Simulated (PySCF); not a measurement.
Ionisation energy of Rn by level of theory

Rn [Rn] (1S) → Rn⁺ [Xe] 4f14 5d10 6s2 6p5 (2P), as a difference of total energies. Computed with PySCF 2.14 in aug-cc-pVQZ-PP with one added diffuse shell each of s, p, d, f, g type with ECP60MDF (8s8p6d4f3g, 117 functions), with scalar relativity through the core potential. Correlated levels: valence: 5s2 5p6 5d10 frozen. The calculations carry no spin-orbit coupling.

| method | ionisation energy (eV) | difference from reference (eV) |
| --- | --- | --- |
| UHF | 10.748 | 0.000 |
| LDA | 11.918 | +1.170 |
| PBE | 11.610 | +0.862 |
| PBE0 | 11.664 | +0.916 |
| r2SCAN | 11.665 | +0.917 |
| wB97X-V | 11.667 | +0.919 |
| revPBE | 11.528 | +0.780 |
| M06 | 11.305 | +0.557 |
| MP2 (valence) | 11.640 | +0.892 |
| SCS-MP2 (valence) | 11.597 | +0.849 |

Reference: 10.748 eV (measured; NIST Atomic Spectra Database, ionization energies).

The reference lies between the lowest fine-structure levels, while these numbers refer to the centres of the terms.

Errors of the correlated levels include the incompleteness of this basis and the frozen core.
